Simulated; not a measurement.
Charge is removed step by step from the 3s1/2 level of the tungsten ion W2+, starting from [Xe] 4f14 5d4. Level of theory: Dirac Kohn-Sham, PBE, spin-unpolarised, spherical densities, point nucleus; open shells are shared between the two j in proportion to 2j + 1 (a radial shooting solver on a logarithmic mesh with Libxc functionals). At the starting occupation the eigenvalue is -2772.6 eV. Estimate the energy to remove one whole electron from this level, the eigenvalue at the end, and how far E(n) bends from a straight line.

Answer. Delta-SCF 2801.1 eV; final eigenvalue -2830.1 eV; the deviation from the straight line is -7.187 eV at 0.5 electron removed, the largest on the grid computed. Slater's transition state (half an electron removed) gives 2801.0 eV. Integrating minus the eigenvalue over the occupation (Janak's theorem) gives 2801.1 eV. The mean slope of the eigenvalue, de/dn, is 57.5 eV per electron.

Timing: 11 timed runs behind this took 0.2 to 0.22 s of wall time each (median 0.2 s), on one thread (processor not recorded).
